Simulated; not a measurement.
The cluster Si3C⁻. The state is a doublet with charge -1. Geometry r2SCAN-D4/def2-TZVP, that of the neutral singlet; atoms count from 1.

```xyz
4

Si   -1.017   -0.165   -1.507
Si    1.088   -0.170   -0.495
Si   -0.867   -0.163    0.824
C     0.796    0.498    1.178
```

The structure comes from a short search, and lower isomers may exist.

Estimate the Mulliken populations from the PBE0/def2-TZVPD orbitals of the program.


```json
{"atom": "Si1", "charge (e)": "-0.34", "spin (α − β)": "0.71"}
{"atom": "Si2", "charge (e)": "-0.14", "spin (α − β)": "-0.10"}
{"atom": "Si3", "charge (e)": "-0.14", "spin (α − β)": "-0.10"}
{"atom": "C4", "charge (e)": "-0.38", "spin (α − β)": "0.49"}
```
Mulliken values and Mayer orders depend strongly on the basis. With diffuse functions, as here, like atoms can get unlike values, and bond orders can come out too low or too high.

Where does the spin sit?

Summed by element: Si 0.51, C 0.49, of 1 unpaired in all. Largest on single atoms: Si1 0.71, C4 0.49, Si3 -0.10.

And the Mayer bond orders between bonded heavy atoms (over 0.3)?

Si1–Si2 0.93 (2.34 Å); Si1–Si3 0.93 (2.34 Å); Si2–Si3 1.07 (2.36 Å); Si2–C4 1.08 (1.82 Å); Si3–C4 1.08 (1.82 Å). Values over 0.3 also appear between atoms too far apart for a bond (Si1–C4 0.41 at 3.31 Å); they arise where an orbital or an unpaired electron spreads over both atoms.
